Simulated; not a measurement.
Reactions of `CS[SiH](O)F`.

Calculated with an electronic-structure code (gas phase, PBE0-D4/def2-TZVP geometries, no zero-point term in ΔE). CBS: MP2 limit from def2 TZ/QZ plus the TZ coupled-cluster correction, frozen cores. This one scheme is used for every species. Functionals use def2-TZVPP. Elements past krypton have def2 core potentials. For Ge, Hf, Mg outer-core shells are correlated without core-valence functions, which leaves a few kJ/mol of doubt a bond. Scalar relativity is left out up to krypton. Each species was taken in one conformer, which may not be the lowest.

```
                                                                              reaction  PBE-D4 (kJ/mol)  CCSD/CBS(def2) (kJ/mol)  ωB97M-V (kJ/mol)  MP2/CBS(def2) (kJ/mol)  CCSD(T)/CBS(def2) (kJ/mol)
                        `CS[SiH](O)F` + `[NH2][Mg][F]` → `CS[SiH](N)F` + `[OH][Mg][F]`              -18                      -22               -19                     -24                         -21
                    `CS[SiH](O)F` + `[OH][GeH2][SH]` → `C[O][GeH2][SH]` + `O[SiH](F)S`               41                       40                39                      47                          42
`CS[SiH](O)F` + `[F][Hf]([Cl])([Cl])[Cl]` → `CS[SiH](F)Cl` + `[OH][Hf]([F])([Cl])[Cl]`               23                       28                25                      26                          28
                                             `CS[SiH](O)F` + H₂S → `CS[SiH](F)S` + H₂O               36                       49                50                      41                          46
                           `CS[SiH](O)F` + `B[O][GeH3]` → `O[SiH](F)[O][GeH3]` + `BSC`              -29                      -38               -34                     -37                         -38
                                                        `CS[SiH](O)F` → `OC(F)S[SiH3]`              347                      389               372                     401                         384
                                       `CS[SiH](O)F` + SiH₄ → `CS[SiH](F)[SiH3]` + H₂O               96                      119               124                     121                         116
                                                      `CS[SiH](O)F` → `OF` + `CS[SiH]`              771                      845               818                     881                         835
                                             `CS[SiH](O)F` + H₂O → `CS[SiH](O)O` + H–F               41                       43                43                      40                          42
                                                `CS[SiH](O)F` + H₂ → `CS[SiH2]O` + H–F              126                      130               136                     135                         132
```

Largest T1 diagnostic: 0.016, for `CS[SiH]`.

Wall times of runs on species here (2 to 12 atoms): PBE-D4/def2-TZVPP single point (25 runs), 0.1 to 3.9 s each on 2 to 4 threads; PBE0-D4/def2-TZVPP single point (25 runs), 0.05 to 8 s each on 2 to 4 threads; B97M-V/def2-TZVPP single point (20 runs), 0.15 to 14 s each on 2 to 4 threads; PBE0-D4/def2-TZVP relaxation (25 runs), 0.15 to 59 s each on 2 to 4 threads, plus one NVIDIA H100 GPU for one of the runs; PBE0-D4/def2-TZVP vibrational analysis (20 runs), 0.15 s to 3 min each on 2 to 4 threads; CCSD(T)/def2-TZVPP single point (25 runs), 0.1 s to 3.3 min each on 2 to 4 threads, plus one NVIDIA H100 GPU for 2 of the runs. They ran on various AMD EPYC, Arm Neoverse and Intel Xeon processors (where recorded). Some hosts and some GPUs were shared with other jobs. The program was a development build.
